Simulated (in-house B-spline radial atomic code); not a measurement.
What moves the levels of Cn II (Cn+) ([Rn] 5f14 6d10 7s1)? Method: Dirac-Hartree-Fock, average of configuration, Fermi nucleus of rms radius 6.07159 fm. Calculated with a B-spline radial code for spherical atoms.

Baseline run (computed): total energy -47327.7578 hartree, 1s1/2 at -7071.176 hartree, 6d5/2 at -21.137 eV with <r> = 1.743 bohr.

Scaling the speed of light c (a factor of 100 is close to the non-relativistic limit):

```json
{"c/c0": "0.9", "ΔE (hartree)": "-2827.9", "6d5/2 level (eV)": "-20.0163", "6d5/2 <r> (bohr)": "1.783"}
{"c/c0": "0.98", "ΔE (hartree)": "-430.46", "6d5/2 level (eV)": "-20.9318", "6d5/2 <r> (bohr)": "1.75"}
{"c/c0": "1.02", "ΔE (hartree)": "384.68", "6d5/2 level (eV)": "-21.333", "6d5/2 <r> (bohr)": "1.737"}
{"c/c0": "3", "ΔE (hartree)": "5906.2", "6d5/2 level (eV)": "-25.6475", "6d5/2 <r> (bohr)": "1.635"}
{"c/c0": "100", "ΔE (hartree)": "6392.8", "6d5/2 level (eV)": "-26.1818", "6d5/2 <r> (bohr)": "1.626"}
```

Changing the nucleus:

```tsv
nucleus	ΔE (eV)
Gaussian nucleus of rms radius 6.07159 fm	-49.9
uniform spherical nucleus of rms radius 6.07159 fm	9.05
Gaussian nucleus of rms radius 0.01 fm	-4550
Fermi nucleus of rms radius 5.9502 fm	-102
Fermi nucleus of rms radius 6.193 fm	102
```

A larger nucleus binds the electrons less, roughly as the density at the nucleus times the change of the nuclear <r²>. At equal rms radius the shape enters only through higher moments. A radius of 0.01 fm is nearly a point.

The nuclear charge is raised by 0.1. What does the Hellmann-Feynman theorem predict for the energy, and what is found?

dE/dZ ≈ -Σ<1/r>, which is -1170.3 at the start and -1172.69 at the end; their mean times 0.1 is -117.15 hartree, and the two runs differ by -117.06 hartree. The gap comes from the finite nucleus, inside which the potential is weaker than 1/r.

Run times: 12 timed runs behind this took 1.4 to 3.6 s of wall time each (median 2 s), on one thread (processor not recorded).
